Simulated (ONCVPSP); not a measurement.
## An odd input for ONCVPSP 4.0.1 (polonium (Po))

Command:

```bash
oncvpspr.x < Po.dat > Po.out
```

Input:

```
# ATOM AND REFERENCE CONFIGURATION
# atsym  z   nc   nv     iexc    psfile
  Po 84.00   12    3        4      upf
#
#   n    l    f
    1    0    2.00
    2    0    2.00
    2    1    6.00
    3    0    2.00
    3    1    6.00
    3    2   10.00
    4    0    2.00
    4    1    6.00
    4    2   10.00
    4    3   14.00
    5    0    2.00
    5    1    6.00
    5    2   10.00
    6    0    2.00
    6    1    2.00
#
# PSEUDOPOTENTIAL AND OPTIMIZATION
# lmax
    2
#
#   l,   rc,      ep,       ncon, nbas, qcut
    0    1.45    0.00    3    8    4.10
    1    2.25    0.00    3    8    4.40
    2    1.65    0.00    3    8    8.60
#
# LOCAL POTENTIAL
# lloc, lpopt,  rc(5),   dvloc0
    0    5    1.45    0.00
#
# VANDERBILT-KLEINMAN-BYLANDER PROJECTORs
# l, nproj, debl
    0    0    1.50
    1    1   -1.00
    2    3    1.50
#
# MODEL CORE CHARGE
# icmod, fcfact, rcfact
    4    0.50    0.00
#
# LOG DERIVATIVE ANALYSIS
# epsh1, epsh2, depsh
   -3.00    5.00    0.02
#
# OUTPUT GRID
# rlmax, drl
    6.00    0.01
#
# TEST CONFIGURATIONS
# ncnf
    4
# nvcnf
#   n    l    f
    3
    5    2   10.00
    6    0    2.00
    6    1    4.00
#
    3
    5    2   10.00
    6    0    2.00
    6    1    3.00
#
    3
    5    2   10.00
    6    0    2.00
    6    1    1.00
#
    3
    5    2   10.00
    6    0    2.00
    6    1    3.50
#
```

This is an input that runs to its end, with one change: debl of l = 1 set to -1.00 Ha.

**Question.** How does the run end?

**Answer.** The program refuses the input: "test_data: must have debl>0.0) 1".

```
ONCVPSP  (Optimized Norm-Conservinng Vanderbilt PSeudopotential)
relativistic version 4.0.1

test_data: must have debl>0.0)   1
ERROR: test_data found   1 ERROR; stopping
```
